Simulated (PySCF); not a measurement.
# Electron correlation in Bi²⁺ (bismuth, charge +2)

[Xe] 4f14 5d10 6s1 6p1 7s1, high-spin 4P determinant (an excited configuration). All numbers are calculated (PySCF 2.14, scalar relativity by spin-free X2C-1e, in aug-cc-pwCVTZ-DK3). Frozen: [Xe] 4f14 5d10; 3 electrons correlated.

```csv
level,correlation energy (mhartree)
CCSD,-11.85
(T),-0.08
CCSD(T),-11.93
```

Diagnostics: T1 = 0.016, D1 = 0.0400, largest double amplitude 0.044.

Question: Is a single reference adequate?

Answer: Yes, within this model without spin-orbit coupling: T1 lies below 0.03 and no double amplitude reaches 0.07.
